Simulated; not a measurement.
H₄As₂F₄Ga₂, singlet, at a GFN2-xTB geometry (such geometries of metal compounds can be far from the true shape); the program with PBE/6-31G**.

The input:
Input:
```yaml
crystal:
  periodic: [false, false, false]
  atoms:
    - {symbol: Ga, position_ang: [1.26531324, 1.17305256, 0.54146804]}
    - {symbol: Ga, position_ang: [-0.96081441, -1.08955435, -0.41090801]}
    - {symbol: As, position_ang: [0.32204040, 3.33058346, 0.07443057]}
    - {symbol: H, position_ang: [-0.22281434, 3.36374378, 1.48172250]}
    - {symbol: H, position_ang: [-0.90975277, 2.61474262, -0.38571392]}
    - {symbol: F, position_ang: [2.73892581, 0.41405079, 1.17682113]}
    - {symbol: F, position_ang: [0.72150626, -0.11475080, -1.06864127]}
    - {symbol: As, position_ang: [-0.84601771, -3.47434229, -0.41827585]}
    - {symbol: H, position_ang: [-1.55210633, -3.47678547, 0.91491276]}
    - {symbol: H, position_ang: [0.47260851, -3.35986031, 0.28907711]}
    - {symbol: F, position_ang: [-0.19809595, -0.14818381, 1.27370445]}
    - {symbol: F, position_ang: [-2.14413035, 0.18374569, -0.82638047]}
basis:
  gaussian:
    orbitals: 6-31G__.json
hamiltonian:
  xc: pbe
```
The basis file holds 6-31G** in the JSON format of the Basis Set Exchange.

Question: Predict the main parts of the log of this run.

Answer: 
```
Functional definition: PBE
2254 factors; their error is unknown
mean field evaluation 1: about -237294.9579 eV, gradient 7.7e1 eV
mean field evaluation 2: about -237234.5971 eV, gradient 2.1e2 eV
mean field evaluation 4: about -237303.1480 eV, gradient 1.5e1 eV
mean field evaluation 8: about -237303.4787 eV, gradient 4.5e-1 eV
mean field evaluation 16: about -237303.3209 eV, gradient 9.4e-4 eV
mean field -237303.32086256 eV, -8720.7361917309 hartree, gradient 1.4e-5 eV, S^2 0.000000; 0 other end points of the search recorded, 0 dependent functions left out
reference -237303.32092752 eV, -8720.7361941182 hartree; 84, 84 occupied and 136, 136 virtual orbitals, 2254 factors
Total energy: -237303.32092752 eV, -8720.7361941182 hartree
```
